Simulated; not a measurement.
Reaction (ligand exchange at the Si–S bond): `C=C(F)[SiH2]S` + HCl → `C=C(F)[SiH2]Cl` + H₂S

Calculated with an electronic-structure code (gas phase, PBE0-D4/def2-TZVP geometries, no zero-point term in ΔE). CCSD(T)/CBS adds triple-zeta CCSD(T) − MP2 to the extrapolated MP2 energy (def2 sets, frozen cores). This one scheme is used for every species. DFT in def2-TZVPP. One conformer a species, not always the lowest.

```tsv
species	PBE0 energy (Eh)
`C=C(F)[SiH2]S`	-866.38976
HCl	-460.66547
`C=C(F)[SiH2]Cl`	-927.80623
H₂S	-399.26243
```

Question: Work out ΔE.

Answer: ΔE = (-927.80623) + (-399.26243) − (-866.38976) − (-460.66547) = -0.01343 Eh = -35.3 kJ/mol. CCSD(T)/CBS gives -36.7 kJ/mol.

Largest T1 diagnostic among the species: 0.012.

In def2-TZVPP, CCSD(T) changes the Hartree–Fock value by +11.7 kJ/mol (the triples alone add +1.8 kJ/mol) and MP2 changes it by +11.2 kJ/mol.

Wall times of runs on species here: CCSD(T)/def2-TZVPP single point (4 runs), 0.25 s to 1.8 min each. They ran on 2 to 4 threads of AMD EPYC 9R45 or Arm Neoverse V1 (where recorded). Some shared hosts; development build.
